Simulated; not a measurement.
Results of a calculation; reference values are marked as such.
All-electron atom: Am91+ in [He] 2s2 (the NIST ground configuration).

Level of theory: non-relativistic Kohn-Sham, PBE, spin-polarised, spherical densities, point nucleus; relativity is left out, which matters for an element this heavy (a radial shooting solver on a logarithmic mesh with Libxc functionals).

Energy parts (hartree):
| part | energy |
|---|---|
| total | -11132.2410 |
| kinetic | 11132.1282 |
| electron-nucleus | -22412.5706 |
| Hartree | 224.8601 |
| exchange-correlation | -76.6587 |

Orbitals (lengths in bohr, moments of r in powers of bohr; <r^-3> diverges for s and p1/2; r(max) is where P^2 peaks):
orbital	occ.	eigenvalue (hartree)	<1/r>	<r>	<r^-3>	r(max)
1s	2	-4392.862	94.63	0.01587	-	0.01056
2s	2	-1071.388	23.33	0.06417	-	0.05585

The highest occupied level is 2s at -29154 eV. The electron density at the nucleus is 6.074e+05 e/bohr^3. The density falls to 0.001 e/bohr^3 at r = 0.24 bohr.

The run behind this needed 0.11 s of wall time on one thread (processor not recorded).
